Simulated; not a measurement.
(1) Predict a relaxed structure of trans-[FeCl2(acac)2]- (C₁₀H₁₄Cl₂FeO₄⁻), charge -1, sextet, at PBE-D4/def2-SVP.

Answers

(1) 
Cartesian coordinates in Å:
```
Fe -0.0288 -0.0287 0.0123
Cl 1.0220 1.9006 -0.7969
Cl -1.0615 -1.9613 0.8219
O 1.2170 -0.0536 1.6730
C 2.1276 -0.9048 1.9054
C 2.6776 -0.8938 3.3243
C 2.6555 -1.8368 0.9765
C 2.2564 -1.9331 -0.3805
C 2.9348 -2.9634 -1.2717
O 1.3656 -1.2317 -0.9481
H 3.5120 -1.6055 3.4764
H 3.0145 0.1323 3.5780
H 1.8529 -1.1418 4.0245
H 3.4488 -2.5132 1.3257
H 3.7445 -3.5194 -0.7609
H 3.3425 -2.4575 -2.1708
H 2.1671 -3.6808 -1.6292
O -1.2736 0.0069 -1.6497
C -2.1432 0.8950 -1.9008
C -2.6575 0.9127 -3.3325
C -2.6528 1.8448 -0.9800
C -2.2762 1.9189 0.3846
C -2.9243 2.9747 1.2678
O -1.4247 1.1784 0.9633
H -3.4679 1.6486 -3.4981
H -1.8079 1.1469 -4.0073
H -3.0139 -0.1013 -3.6070
H -3.4093 2.5554 -1.3422
H -3.7176 3.5501 0.7527
H -2.1352 3.6728 1.6173
H -3.3446 2.4886 2.1720
```
The metal has 6 neighbours: Cl 2.34 Å, Cl 2.34 Å, O 2.08 Å, O 2.08 Å, O 2.08 Å, O 2.08 Å. This is one stationary point.

The PBE-D4/def2-SVP relaxation behind this (31 atoms in its input) took 2 min of wall time on 8 threads of Arm Neoverse V2. Launch command: `dft run in.yaml --threads 8 --pin off --events-out ev --progress --plain --max-ram 19148MiB`. The host was shared, and the program was a development build.
